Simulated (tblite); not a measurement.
A geometry optimisation, step by step.

C4H8BF3Si2.
SMILES with atom numbers: `[CH3:1][SiH2:2][C@H:3]([F:4])[C:5]#[C:6][SiH2:7][B:8]([F:9])[F:10]` (hydrogens: H11, H12, H13 on C1; H14, H15 on Si2; H16 on C3; H17, H18 on Si7)

Computed with GFN2-xTB (tblite), gas phase: L-BFGS steps from a force-field or distance-geometry start until the largest atomic force falls under 0.01 eV/Å. 7 of its 79 geometries are shown.

Step 0: E = -857.6259 eV, largest atomic force 3.367 eV/Å
```
atom  x, y, z in Å  |  force x, y, z in eV/Å
C1     -1.964    1.317    0.855   -0.257   0.748   0.210
Si2    -2.385   -0.433    0.362   -0.720  -0.380   1.651
C3     -1.499   -0.878   -1.219    0.835   0.378  -0.655
F4     -1.821   -2.166   -1.585   -0.131  -0.237  -0.316
C5     -0.063   -0.755   -1.033   -1.101  -0.003  -0.417
C6      1.123   -0.647   -0.885    0.146  -0.078  -0.045
Si7     2.917   -0.470   -0.633    0.623  -0.195   0.007
B8      3.241    0.655    0.923    0.377   1.566   2.185
F9      2.126    1.192    1.661    2.985  -0.883  -1.218
F10     4.584    0.940    1.337   -3.329  -0.272  -0.421
H11    -2.511    1.577    1.790    0.576  -0.060  -0.769
H12    -0.883    1.413    1.019   -0.453   0.229  -0.018
H13    -2.294    2.010    0.056    0.359  -0.169   0.613
H14    -3.828   -0.566    0.180   -0.113  -0.087  -0.161
H15    -1.945   -1.342    1.439   -0.040  -0.004  -0.208
H16    -1.842   -0.182   -2.013    0.250  -0.459  -0.066
H17     3.511   -1.796   -0.401   -0.041  -0.066  -0.133
H18     3.522    0.139   -1.818    0.036  -0.030  -0.239
```

Step 13: E = -858.3405 eV, largest atomic force 0.089 eV/Å
```
atom  x, y, z in Å  |  force x, y, z in eV/Å
C1     -1.974    1.335    0.870    0.007   0.017   0.008
Si2    -2.420   -0.452    0.434    0.025  -0.011  -0.044
C3     -1.499   -0.870   -1.226    0.063   0.013  -0.002
F4     -1.835   -2.167   -1.616   -0.011   0.030   0.035
C5     -0.069   -0.748   -1.074   -0.003  -0.008  -0.010
C6      1.126   -0.673   -0.913    0.024   0.020   0.009
Si7     2.944   -0.478   -0.633   -0.042  -0.036  -0.048
B8      3.242    0.678    0.957    0.004  -0.004  -0.006
F9      2.282    1.218    1.690    0.020  -0.004  -0.018
F10     4.442    0.997    1.411   -0.027   0.013   0.016
H11    -2.473    1.641    1.783   -0.001   0.009   0.016
H12    -0.904    1.450    1.023    0.023  -0.008   0.009
H13    -2.268    2.032    0.089   -0.010   0.000  -0.015
H14    -3.853   -0.606    0.159    0.011  -0.024   0.000
H15    -1.952   -1.397    1.450   -0.021  -0.006  -0.023
H16    -1.832   -0.224   -2.050   -0.003  -0.021   0.032
H17     3.508   -1.829   -0.455   -0.030   0.067  -0.028
H18     3.524    0.100   -1.863   -0.028  -0.048   0.069
```

Step 26: E = -858.3426 eV, largest atomic force 0.013 eV/Å
```
atom  x, y, z in Å  |  force x, y, z in eV/Å
C1     -1.969    1.338    0.873    0.001  -0.004   0.001
Si2    -2.415   -0.449    0.431   -0.003   0.005   0.002
C3     -1.494   -0.866   -1.226   -0.008  -0.001   0.009
F4     -1.842   -2.165   -1.598    0.012   0.000  -0.004
C5     -0.067   -0.747   -1.078   -0.002   0.001  -0.007
C6      1.126   -0.664   -0.911   -0.004  -0.003  -0.005
Si7     2.942   -0.479   -0.631   -0.001   0.004   0.004
B8      3.241    0.678    0.957   -0.002   0.000  -0.004
F9      2.276    1.221    1.681   -0.002   0.001  -0.007
F10     4.437    1.003    1.418   -0.006   0.001   0.004
H11    -2.468    1.644    1.787    0.006   0.001   0.001
H12    -0.899    1.451    1.026   -0.001  -0.005   0.005
H13    -2.264    2.034    0.091    0.001  -0.003   0.005
H14    -3.845   -0.620    0.151    0.006   0.006   0.000
H15    -1.958   -1.408    1.439    0.001   0.006  -0.006
H16    -1.834   -0.226   -2.050    0.005  -0.006   0.000
H17     3.499   -1.830   -0.465   -0.004  -0.002   0.001
H18     3.523    0.091   -1.859    0.004  -0.001   0.000
```

Step 39: E = -858.3434 eV, largest atomic force 0.021 eV/Å
```
atom  x, y, z in Å  |  force x, y, z in eV/Å
C1     -1.956    1.334    0.884    0.009   0.017   0.001
Si2    -2.413   -0.447    0.428    0.000   0.014   0.016
C3     -1.492   -0.868   -1.227   -0.009  -0.003   0.002
F4     -1.825   -2.175   -1.585   -0.014  -0.003  -0.013
C5     -0.066   -0.738   -1.087   -0.007   0.007   0.002
C6      1.128   -0.655   -0.924    0.002  -0.001  -0.005
Si7     2.942   -0.480   -0.634    0.007  -0.008  -0.016
B8      3.224    0.683    0.952   -0.001   0.004   0.001
F9      2.245    1.238    1.649    0.000   0.005   0.002
F10     4.410    1.008    1.434   -0.002   0.001   0.006
H11    -2.452    1.639    1.800   -0.007  -0.015   0.006
H12    -0.886    1.438    1.039    0.016  -0.011   0.003
H13    -2.245    2.039    0.108   -0.006  -0.001  -0.013
H14    -3.844   -0.603    0.143    0.012  -0.001   0.004
H15    -1.958   -1.411    1.431   -0.010  -0.003  -0.003
H16    -1.840   -0.240   -2.057    0.001  -0.006  -0.007
H17     3.478   -1.840   -0.461    0.009   0.011   0.007
H18     3.540    0.082   -1.858    0.002  -0.005   0.005
```

Step 52: E = -858.3443 eV, largest atomic force 0.027 eV/Å
```
atom  x, y, z in Å  |  force x, y, z in eV/Å
C1     -1.930    1.328    0.899    0.000   0.002   0.001
Si2    -2.407   -0.442    0.427    0.015   0.000  -0.021
C3     -1.496   -0.872   -1.234    0.008  -0.004   0.002
F4     -1.826   -2.184   -1.578   -0.007   0.010   0.002
C5     -0.068   -0.736   -1.102    0.004  -0.002   0.001
C6      1.127   -0.651   -0.951   -0.007  -0.007   0.002
Si7     2.940   -0.478   -0.641   -0.011   0.012   0.021
B8      3.196    0.698    0.942   -0.007   0.000  -0.003
F9      2.204    1.267    1.607    0.005   0.007   0.002
F10     4.371    1.009    1.459   -0.011   0.000  -0.003
H11    -2.426    1.625    1.817    0.001   0.004   0.005
H12    -0.859    1.423    1.058    0.003  -0.014  -0.002
H13    -2.212    2.043    0.130    0.000   0.000  -0.005
H14    -3.840   -0.579    0.143   -0.005   0.003  -0.003
H15    -1.973   -1.421    1.424    0.005  -0.005  -0.001
H16    -1.851   -0.255   -2.070    0.004   0.002   0.019
H17     3.476   -1.832   -0.438    0.004  -0.019   0.004
H18     3.565    0.064   -1.858   -0.002   0.011  -0.021
```

Step 65: E = -858.3455 eV, largest atomic force 0.026 eV/Å
```
atom  x, y, z in Å  |  force x, y, z in eV/Å
C1     -1.887    1.315    0.914    0.002  -0.008   0.005
Si2    -2.397   -0.442    0.426   -0.009   0.002  -0.005
C3     -1.499   -0.876   -1.239   -0.001  -0.012  -0.005
F4     -1.849   -2.182   -1.582   -0.015  -0.010  -0.019
C5     -0.071   -0.756   -1.114    0.001   0.021  -0.007
C6      1.125   -0.672   -0.972    0.004   0.001   0.025
Si7     2.930   -0.475   -0.640    0.012  -0.011  -0.008
B8      3.149    0.726    0.929    0.002   0.000   0.005
F9      2.147    1.327    1.552    0.000   0.001  -0.009
F10     4.311    1.013    1.488   -0.002   0.008   0.001
H11    -2.378    1.611    1.835    0.012   0.005   0.004
H12    -0.814    1.382    1.074   -0.001   0.008   0.002
H13    -2.154    2.044    0.154    0.008  -0.017   0.000
H14    -3.832   -0.542    0.133   -0.002  -0.008   0.015
H15    -1.980   -1.446    1.408   -0.011   0.018  -0.009
H16    -1.852   -0.251   -2.069    0.001  -0.003   0.001
H17     3.477   -1.820   -0.401    0.002  -0.001  -0.004
H18     3.564    0.051   -1.861   -0.004   0.003   0.009
```

Step 78: E = -858.3470 eV, largest atomic force 0.010 eV/Å
```
atom  x, y, z in Å  |  force x, y, z in eV/Å
C1     -1.823    1.290    0.931   -0.002   0.000   0.001
Si2    -2.391   -0.443    0.419   -0.001  -0.001   0.000
C3     -1.508   -0.880   -1.254    0.002   0.001   0.000
F4     -1.878   -2.176   -1.614    0.001   0.001   0.002
C5     -0.079   -0.777   -1.123   -0.001   0.006   0.000
C6      1.116   -0.699   -0.962   -0.001  -0.001  -0.002
Si7     2.918   -0.481   -0.627   -0.003  -0.001   0.001
B8      3.095    0.758    0.917    0.003  -0.003  -0.003
F9      2.078    1.406    1.462   -0.007   0.004   0.003
F10     4.232    1.040    1.527    0.009   0.003   0.002
H11    -2.303    1.591    1.857    0.000   0.000   0.001
H12    -0.749    1.325    1.091   -0.001  -0.004  -0.009
H13    -2.069    2.035    0.180    0.005  -0.001  -0.002
H14    -3.830   -0.502    0.140   -0.004   0.000   0.001
H15    -1.998   -1.466    1.390   -0.002  -0.005   0.000
H16    -1.851   -0.241   -2.078   -0.002   0.002   0.004
H17     3.484   -1.813   -0.370    0.001  -0.001   0.002
H18     3.547    0.041   -1.852    0.002   0.000   0.000
```

Q: Summarise the path.

A: The energy falls by 0.7212 eV from step 0 to step 78; nine tenths of that is first reached at step 5. It rises by more than 0.2 meV at step 2. The largest force goes from 3.367 to 0.010 eV/Å. Among the bonds B8–F9 changes most, from 1.441 to 1.324 Å; the atoms move by 0.172 Å rms after alignment.

Q: Follow the three bonds and two angles with the largest change from start to end.

A: 
| step | E above end (eV) | largest force (eV/Å) | B8–F9 (Å) | B8–F10 (Å) | Si2–C3 (Å) | F9–B8–F10 (°) | Si7–B8–F10 (°) |
| --- | --- | --- | --- | --- | --- | --- | --- |
| 0 | 0.7212 | 3.367 | 1.441 | 1.433 | 1.866 | 120.2 | 120.1 |
| 3 | 0.1310 | 1.494 | 1.313 | 1.313 | 1.929 | 119.9 | 119.5 |
| 7 | 0.0245 | 0.248 | 1.319 | 1.318 | 1.935 | 111.2 | 123.6 |
| 10 | 0.0113 | 0.213 | 1.324 | 1.323 | 1.941 | 111.7 | 123.4 |
| 14 | 0.0058 | 0.090 | 1.323 | 1.322 | 1.943 | 111.6 | 123.5 |
| 17 | 0.0050 | 0.022 | 1.323 | 1.322 | 1.942 | 111.6 | 123.7 |
| 20 | 0.0047 | 0.031 | 1.323 | 1.322 | 1.941 | 111.6 | 123.9 |
| 24 | 0.0045 | 0.016 | 1.323 | 1.322 | 1.941 | 111.6 | 123.9 |
| 27 | 0.0044 | 0.014 | 1.323 | 1.322 | 1.941 | 111.6 | 123.9 |
| 31 | 0.0042 | 0.025 | 1.323 | 1.322 | 1.940 | 111.6 | 124.1 |
| 34 | 0.0040 | 0.016 | 1.323 | 1.322 | 1.941 | 111.6 | 124.2 |
| 37 | 0.0039 | 0.029 | 1.323 | 1.322 | 1.941 | 111.6 | 124.3 |
| 41 | 0.0035 | 0.023 | 1.323 | 1.322 | 1.941 | 111.6 | 124.2 |
| 44 | 0.0033 | 0.017 | 1.323 | 1.322 | 1.941 | 111.6 | 124.3 |
| 47 | 0.0031 | 0.026 | 1.323 | 1.321 | 1.940 | 111.5 | 124.4 |
| 51 | 0.0028 | 0.026 | 1.323 | 1.322 | 1.942 | 111.6 | 124.5 |
| 54 | 0.0026 | 0.018 | 1.323 | 1.322 | 1.943 | 111.7 | 124.4 |
| 58 | 0.0023 | 0.024 | 1.323 | 1.321 | 1.941 | 111.6 | 124.2 |
| 61 | 0.0021 | 0.038 | 1.324 | 1.322 | 1.942 | 111.5 | 124.2 |
| 64 | 0.0017 | 0.024 | 1.324 | 1.322 | 1.942 | 111.6 | 124.2 |
| 68 | 0.0010 | 0.042 | 1.323 | 1.321 | 1.939 | 111.6 | 124.3 |
| 71 | 0.0005 | 0.034 | 1.323 | 1.321 | 1.942 | 111.6 | 124.4 |
| 75 | 0.0001 | 0.015 | 1.324 | 1.321 | 1.941 | 111.5 | 124.5 |
| 78 | 0.0000 | 0.010 | 1.324 | 1.321 | 1.942 | 111.5 | 124.6 |

What follows is the cost of the whole relaxation. The run took 0.75 s wall on Arm Neoverse V1, one thread, shared host.
